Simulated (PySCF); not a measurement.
Compound: C5H4N2.
Cartesian coordinates in Å at the GFN2-xTB level; atoms count from 1:
```xyz
11
C5H4N2 angstrom
C      1.8515    0.1346    0.0092
C      0.6589    0.2669    0.5539
C     -0.6125   -0.2046   -0.1189
C     -1.5105    0.9192   -0.3147
N     -2.1989    1.8178   -0.4586
C     -1.2732   -1.1916    0.7160
N     -1.7733   -1.9662    1.3884
H      1.9979   -0.3207   -0.9572
H      2.7374    0.4798    0.5129
H      0.5208    0.7246    1.5234
H     -0.3926   -0.6570   -1.0954
```

Computed with CAM-B3LYP/def2-SVPD in PySCF (dipole) on a GFN2-xTB geometry, gas phase.

Masses are those of the commonest isotopes; rigid-rotor values at the optimised geometry. The values belong to one conformer with, in the numbering `[CH2:1]=[CH:2][CH:3]([C:4]#[N:5])[C:6]#[N:7]`, C1–C2–C3–C4 -120°.

(1) What are A, B and C (MHz)?

(2) What kind of rotor is it?

(3) Is it planar, by Δ = Ic − Ia − Ib?

(4) Give the other two planar moments, Paa and Pbb, and the rms extents of the mass along the axes.

(5) List the rotational levels J(Ka,Kc) to J = 4 (MHz).

(6) Which types of transition are allowed, and where do some lines up to J = 3 fall?

(7) Estimate the classical rotational partition function at 50 K, 100 K and 200 K.

Answers

(1) Ia = 170.13, Ib = 192.10, Ic = 339.67 u·Å²; 505379 MHz·u·Å²/I gives A = 2970, B = 2631, C = 1488 MHz.

(2) An asymmetric top: κ = (2 × 2631 − 2970 − 1488)/(2970 − 1488) = 0.54.

(3) Not planar: Δ = Ic − Ia − Ib = -22.57 u·Å². For a rigid frame Δ = −2 Σ m c², so Σ m c² = 11.28 u·Å² lies off the ab plane: 6.10 from hydrogen and 5.18 from heavier atoms. The atom farthest from that plane is 1.50 Å away.

(4) Paa = Σ m a² = (Ib + Ic − Ia)/2 = 180.82 and Pbb = Σ m b² = (Ia + Ic − Ib)/2 = 158.85 u·Å². With the mass M = 92.04 u, the rms extents √(P/M) along a, b and c are 1.40, 1.31, 0.35 Å.

(5) Above 0(0,0):
J = 1: 1(0,1) 4119, 1(1,1) 4458, 1(1,0) 5601
J = 2: 2(0,2) 11488, 2(1,2) 11553, 2(1,1) 14982, 2(2,1) 16001, 2(2,0) 16869
J = 3: 3(0,3) 21747, 3(1,3) 21755, 3(1,2) 28045, 3(2,2) 28357, 3(2,1) 31321, 3(3,1) 33351, 3(3,0) 33919
J = 4: 4(0,4) 34956, 4(1,4) 34957, 4(1,3) 43996, 4(2,3) 44051, 4(2,2) 49958, 4(3,2) 50813, 4(3,1) 53203, 4(4,1) 56546, 4(4,0) 56868
Those of J = 1 are B + C, A + C and A + B.

(6) The dipole components are |μa| = 4.41 D, |μb| = 0.00 D, |μc| = 1.37 D; the mirror of this Cs structure is the ac plane, so μb vanishes by symmetry and there are no b-type lines. The squared components, which scale the intensities, stand as 1.00 : 0.10 (a : c). Some lines, for components of 0.1 D or more:

| type | branch | J(Ka,Kc) | MHz | lower level (cm⁻¹) |
| --- | --- | --- | --- | --- |
| c | Q | 1(1,1) ← 1(0,1) | 340 | 0.137 |
| a | Q | 3(3,0) ← 3(3,1) | 567 | 1.112 |
| a | Q | 2(2,0) ← 2(2,1) | 868 | 0.534 |
| a | Q | 1(1,0) ← 1(1,1) | 1143 | 0.149 |
| c | Q | 3(3,1) ← 3(2,1) | 2030 | 1.045 |
| a | Q | 3(2,1) ← 3(2,2) | 2965 | 0.946 |
| c | R | 1(1,0) ← 0(0,0) | 5601 | 0.000 |
| a | R | 2(0,2) ← 1(0,1) | 7369 | 0.137 |
| a | R | 2(1,1) ← 1(1,0) | 9380 | 0.187 |
| a | R | 3(0,3) ← 2(0,2) | 10260 | 0.383 |
| c | R | 2(2,0) ← 1(1,0) | 11268 | 0.187 |
| a | R | 3(2,1) ← 2(2,0) | 14452 | 0.563 |

(7) Point group Cs, symmetry number σ = 1; q = (√π/σ)·√((kT/h)³/(ABC)), k/h = 20836.6 MHz/K: 17500 at 50 K, 49400 at 100 K, 140000 at 200 K.

No GFN2-xTB frequencies stand behind this structure, so it isn't proved a minimum. Constants of a rigid frame at the computed geometry: no zero-point averaging, no centrifugal distortion. Quadrupole hyperfine structure (14N) is left out.

The TDDFT CAM-B3LYP/def2-SVPD run behind this (11 atoms in its input) took 22 s on one thread (processor not recorded).
